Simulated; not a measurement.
Values are calculated unless marked as measured or tabulated.
Species: neutral hassium. Configuration: [Rn] 5f14 6d6 7s2. Code: a radial shooting solver on a logarithmic mesh with Libxc functionals. Model: Dirac Kohn-Sham, LDA (Slater exchange, Perdew-Wang correlation), spin-unpolarised, spherical densities, point nucleus; open shells are shared between the two j in proportion to 2j + 1; speed of light set to 205.554 atomic units (1.5 times the physical value, a model run).

Unscreened Slater integrals over Kohn-Sham orbitals (hartree). Large and small components are both included. Empty in this configuration: 7p1/2.

| integral | value |
|---|---|
| F0(7s1/2,7s1/2) | 0.27497 |
| F0(7s1/2,6d5/2) | 0.32294 |
| G2(7s1/2,6d5/2) | 0.087500 |
| F0(7s1/2,6d3/2) | 0.32545 |
| G2(7s1/2,6d3/2) | 0.081248 |
| F0(7s1/2,6p3/2) | 0.34266 |
| G1(7s1/2,6p3/2) | 0.024859 |
| F0(7s1/2,7p1/2) | 0.23116 |
| G1(7s1/2,7p1/2) | 0.14261 |
| F0(6d5/2,6d5/2) | 0.44796 |
| F2(6d5/2,6d5/2) | 0.23267 |
| F4(6d5/2,6d5/2) | 0.15362 |
| F0(6d5/2,6d3/2) | 0.45598 |
| F2(6d5/2,6d3/2) | 0.23710 |
| G2(6d5/2,6d3/2) | 0.23686 |
| G4(6d5/2,6d3/2) | 0.15658 |
| F0(6d5/2,6p3/2) | 0.52121 |
| F2(6d5/2,6p3/2) | 0.25409 |
| G1(6d5/2,6p3/2) | 0.29466 |
| G3(6d5/2,6p3/2) | 0.18358 |
| F0(6d5/2,7p1/2) | 0.25443 |
| G3(6d5/2,7p1/2) | 0.035671 |
| F0(6d3/2,6d3/2) | 0.46447 |
| F2(6d3/2,6d3/2) | 0.24216 |
| F0(6d3/2,6p3/2) | 0.53422 |
| F2(6d3/2,6p3/2) | 0.26525 |
| G1(6d3/2,6p3/2) | 0.31425 |
| G3(6d3/2,6p3/2) | 0.19574 |
| F0(6d3/2,7p1/2) | 0.25560 |
| G1(6d3/2,7p1/2) | 0.044362 |
| F0(6p3/2,6p3/2) | 0.65232 |
| F2(6p3/2,6p3/2) | 0.35720 |
| F0(6p3/2,7p1/2) | 0.26340 |
| G2(6p3/2,7p1/2) | 0.010316 |
| F0(7p1/2,7p1/2) | 0.20418 |

The run behind this took 0.3 s (wall time) on one thread (processor not recorded).
